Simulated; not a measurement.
Values are calculated unless marked as measured or tabulated.
The thorium ion Th1.125+, configuration [Rn] 6d1 7s1.875 (fractional occupations, a model configuration).

Code: a radial shooting solver on a logarithmic mesh with Libxc functionals. Model: scalar-relativistic Kohn-Sham, LDA (Slater exchange, Perdew-Wang correlation), spin-unpolarised, spherical densities, finite nucleus; Fermi nuclear charge, rms radius 5.7848 fm.

Energy parts (hartree):
part                       energy
total                 -26419.8836
kinetic                30751.8026
electron-nucleus      -66576.9351
Hartree                 9845.0373
exchange-correlation    -439.7883

Orbitals (lengths in bohr, moments of r in powers of bohr; <r^-3> diverges for s and p1/2):
orbital   occ.  eigenvalue (hartree)  <r^-3>
1s           2             -4036.422       -
2s           2             -748.8988       -
2p           6             -627.5108   43250
3s           2             -187.9342       -
3p           6             -154.0232   10400
3d          10             -123.4383    1179
4s           2             -47.44913       -
4p           6             -36.35224    2701
4d          10             -24.80341   277.7
4f          14             -12.42979   61.19
5s           2             -10.70908       -
5p           6              -7.31326   622.5
5d          10              -3.65323   51.23
6s           2              -1.99952       -
6p           6              -1.16249   106.3
7s       1.875              -0.40380       -
6d           1              -0.38463   4.845

The highest occupied level is 6d at -10.466 eV. The electron density at the nucleus is 5.703e+06 e/bohr^3 (large components only).

Run time: the calculation behind this took 0.15 s of wall time on one thread (processor not recorded).
